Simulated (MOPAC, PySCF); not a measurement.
C₃H₂O, SMILES `C=C=C=O`, neutral singlet in the gas phase. 

Cartesian coordinates (Å):
```xyz
6

C     -1.0443     0.0236    -0.5342
C      0.2316     0.3302    -0.3903
C      1.4408    -0.0342    -0.1191
O      2.5786    -0.1774     0.0948
H     -1.4273    -0.9848    -0.3878
H     -1.7813     0.7737    -0.8090
```
Charge 0, multiplicity 1.

All levels are single points at this geometry (B3LYP-D3(BJ)/def2-TZVP); Pople sets use spherical d functions. Orbital energies aren't observables, and empty levels follow the basis.

HF/6-31G* in PySCF gives HOMO (eV) = -9.51.

Q: Estimate the HOMO (eV) from each of these levels: B3LYP-D3(BJ)/def2-TZVP in PySCF; PBE-D3(BJ)/def2-TZVP in PySCF; B3LYP/3-21G in PySCF; HF/3-21G in PySCF; PM3 in MOPAC.

A: 
| level | HOMO (eV) |
|---|---|
| B3LYP-D3(BJ)/def2-TZVP in PySCF | -6.66 |
| PBE-D3(BJ)/def2-TZVP in PySCF | -5.62 |
| B3LYP/3-21G in PySCF | -6.21 |
| HF/3-21G in PySCF | -9.41 |
| PM3 in MOPAC | -9.13 |
